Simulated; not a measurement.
A made-up structure of C₂H₂NSi, doublet:

| atom | x (Å) | y (Å) | z (Å) |
| --- | --- | --- | --- |
| C1 | -0.5994 | 0.4241 | -0.8664 |
| Si2 | -0.4938 | 1.7976 | 0.2382 |
| C3 | 0.1880 | -0.0880 | 0.1238 |
| N4 | 0.9685 | -0.9333 | 0.6107 |
| H5 | 1.2732 | -1.7448 | 1.1483 |
| H6 | 0.9739 | -1.1084 | 1.6077 |

It is relaxed with PBE-D4/def2-SVP and then PBE0-D4/def2-TZVP. Atoms count as bonded within 1.22 times the sum of their covalent radii (H–H: 0.88 Å). The end point is not checked to be a true minimum.

(1) Does its bonding change? (A judgement: the text doesn't fix the answer.)

## Answers

(1) The calculation gives: Yes. Formed: none; broken: H5–H6.

Where it ends: The first stage lowers the energy by 4.37 eV in 11 steps. It ends as C₂H₂NSi ([NH2][C]1[C][Si]1):
```
6
angstrom
C -0.4534 0.2598 -0.8759
Si -0.5356 1.7156 0.1756
C 0.1858 -0.0375 0.2491
N 0.8625 -0.9573 0.9303
H 1.0355 -1.8665 0.5338
H 1.2156 -0.7669 1.8495
```

Labels in which every atom is bracketed show which atoms are joined, not bond orders.

For scale, one of the runs: PBE0-D4/def2-TZVP relaxation, 142 basis functions, launched by `dft run in.yaml --threads 2 --pin off --events-out ev --progress --plain --max-ram 4352MiB`. Hardware: 2 CPU threads of an Arm Neoverse V1, shared host. Wall time about 27 s.
